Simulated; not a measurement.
(H2Al-mu-OMe)3 (C3H15Al3O3). Total charge 0; singlet. Geometry PBE-D4/def2-SVP, basis def2-TZVP.

```xyz
24

Al   -1.237    1.334   -0.503
H    -2.546    1.490   -1.413
H    -0.631    2.509    0.399
O     0.133    0.621   -1.565
C    -0.182    0.043   -2.853
Al    1.908    0.497   -0.932
H     2.693   -0.416   -1.985
H     2.445    1.916   -0.426
O     1.437   -0.466    0.619
C     2.182   -0.238    1.830
Al   -0.124   -1.508    0.621
H    -0.168   -2.300   -0.768
H    -0.226   -2.215    2.057
O    -1.435   -0.163    0.626
C    -2.445   -0.078    1.645
H    -1.245    0.248   -3.089
H     0.457    0.497   -3.637
H    -0.016   -1.053   -2.826
H     3.199   -0.674    1.743
H     2.267    0.850    2.026
H     1.661   -0.725    2.679
H    -2.275   -0.867    2.405
H    -3.452   -0.214    1.198
H    -2.400    0.912    2.148
```

```
run  HOMO (eV)  LUMO (eV)
  A      -7.94       0.26
  B      -7.55      -0.15
  C      -7.73       0.03
  D      -6.46      -0.78
  E      -6.78      -0.40
```

B3LYP takes the VWN-RPA correlation.

Q: The runs used B3LYP, PBE, PBE0, r2SCAN, r2SCAN0. Estimate which is which.

A: A r2SCAN0 (25 % exact exchange); B B3LYP (20 % exact exchange); C PBE0 (25 % exact exchange); D PBE (0 % exact exchange); E r2SCAN (0 % exact exchange). Exact exchange lowers occupied and raises empty levels; among semilocal functionals meta-GGAs tend to open the gap a little, and such runs are hard to tell apart. The gap grows from 5.68 eV (PBE) to 8.20 eV (r2SCAN0).

Timing: 5 timed runs behind this (inputs of 24 atoms) took 6.5 to 19 s of wall time each (median 12 s), on 4 threads of Arm Neoverse V2. Among them: PBE-D4/def2-TZVP single point, 6.5 s. Launch command: `dft run in.yaml --threads 4 --pin off --events-out ev --progress --plain --max-ram 6963MiB`. The hosts were shared, so the times are rough. The program was a development build.
